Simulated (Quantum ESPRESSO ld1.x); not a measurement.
Q: Np43+, 50 electrons, occupied as [Kr] 4d10 4f4. All-electron calculation, Dirac Kohn-Sham, LDA (Slater exchange, Perdew-Zunger correlation), spin-unpolarised, spherical densities, point nucleus; open shells are shared between the two j in proportion to 2j + 1. Program: ld1.x of Quantum ESPRESSO 7.5. Some entries of the table are withheld. Estimate them.

orbital     occ.  eigenvalue (hartree)  <r^2> (bohr^2)  <r> (bohr)
1s1/2          2                   (1)       0.0002536     0.01342
2s1/2          2              -886.152        0.003731     0.05557
2p1/2          2              -857.182        0.002566     0.04494
2p3/2          4              -708.747        0.003729     0.05531
3s1/2          2              -273.602         0.02393      0.1442
3p1/2          2              -260.576         0.02147      0.1353
3p3/2          4              -225.896         0.02738      0.1535
3d3/2          4              -205.553         0.02048      0.1323
3d5/2          6              -198.545         0.02204      0.1376
4s1/2          2                   (2)          0.1020      0.3006
4p1/2          2              -107.847          0.1002      0.2968
4p3/2          4              -97.4759          0.1212      0.3270
4d3/2          4              -88.3399          0.1150      0.3166
4d5/2          6              -86.3057          0.1209      0.3249
4f5/2    1.71429              -74.9775          0.1011      0.2980
4f7/2    2.28571              -74.3741          0.1035      0.3017
5s1/2          0                   (3)          0.3237      0.5383
5p1/2          0              -58.4257          0.3299      0.5423
5p3/2          0              -54.3697          0.3804      0.5826

A: 
(1) 1s1/2 eigenvalue (hartree): -4434.98
(2) 4s1/2 eigenvalue (hartree): -113.700
(3) 5s1/2 eigenvalue (hartree): -61.1495

Timing: the run behind this took 1.4 s of wall time on one thread (processor not recorded).
